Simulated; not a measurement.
Values are calculated unless marked as measured or tabulated.
Lr LXIV, 40 electrons, occupied as [Kr] 4d4.

Level of theory: non-relativistic Kohn-Sham, LDA (Slater exchange, Perdew-Wang correlation), spin-unpolarised, spherical densities, point nucleus; relativity is left out, which matters for an element this heavy (a radial shooting solver on a logarithmic mesh with Libxc functionals).

Energy parts (eV):
part                       energy
total                  -823969.68
kinetic                 823858.38
electron-nucleus      -1786299.92
Hartree                 148164.37
exchange-correlation     -9692.51

Orbitals (lengths in bohr, moments of r in powers of bohr):
| orbital | occ. | eigenvalue (eV) | <1/r> | <r^4> |
|---|---|---|---|---|
| 1s | 2 | -130643.7 | 102.4 | 2.081e-07 |
| 2s | 2 | -26210.47 | 24.42 | 0.00003177 |
| 2p | 6 | -25573.81 | 24.48 | 0.00001954 |
| 3s | 2 | -9409.642 | 9.892 | 0.0009157 |
| 3p | 6 | -9104.167 | 9.857 | 0.0007792 |
| 3d | 10 | -8542.822 | 9.790 | 0.0004778 |
| 4s | 2 | -4618.298 | 5.067 | 0.01161 |
| 4p | 6 | -4475.491 | 5.024 | 0.01109 |
| 4d | 4 | -4221.468 | 4.935 | 0.009601 |

The highest occupied level is 4d at -4221.5 eV. The density falls to 0.001 e/bohr^3 at r = 0.76 bohr. The electron density at the nucleus is 7.914e+05 e/bohr^3. Virial ratio -V/T = 2.00014. For comparison, the ionisation energy in NIST's Atomic Spectra Database is 4360 eV (theoretical). In exact Kohn-Sham theory the highest level is minus the ionisation energy, but local and semilocal functionals leave it too shallow, through self-interaction and a potential that decays too fast; potentials with the right tail come closer. Summed over all electrons, <r^2> = 1.428 bohr^2, which gives a Langevin (diamagnetic) susceptibility term of -1.13 x 10^-6 cm^3/mol.

Beside tabulated values, note that spin-unpolarised runs miss the spin-polarisation part of the exchange energy of open shells.

The run behind this needed 0.07 s (wall time) on one thread (processor not recorded).
